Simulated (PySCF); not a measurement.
# Ionisation energy along the 10-electron series

Calculated with PySCF 2.14 and a two-component X2C-1e Hamiltonian (Gaussian nucleus, no Breit or QED terms), each ion in its own even-tempered basis scaled to its charge; GMP2 freezes nothing and drops the highest virtual spinors. Values in eV. NIST values: (m) measured, (s) semi-empirical, (t) theoretical.

```json
{"ion": "Rf⁹⁴⁺", "configuration": "[Ne]", "GHF (spin-free)": "34882.0", "GMP2 (spin-free)": "34883.9", "GHF (screened spin-orbit)": "33121.4", "GMP2 (screened spin-orbit)": "33123.3", "NIST": "33100 ± 400 (t)"}
{"ion": "Sg⁹⁶⁺", "configuration": "[Ne]", "GHF (spin-free)": "36453.4", "GMP2 (spin-free)": "36455.4", "GHF (screened spin-orbit)": "34537.4", "GMP2 (screened spin-orbit)": "34539.3", "NIST": "34500 ± 400 (t)"}
```

(1) Fill in the row of Db⁹⁵⁺.

Answers

(1) configuration: [Ne]; GHF (spin-free): 35662.4; GMP2 (spin-free): 35664.3; GHF (screened spin-orbit): 33825.4; GMP2 (screened spin-orbit): 33827.3; NIST: 33800 ± 400 (t).
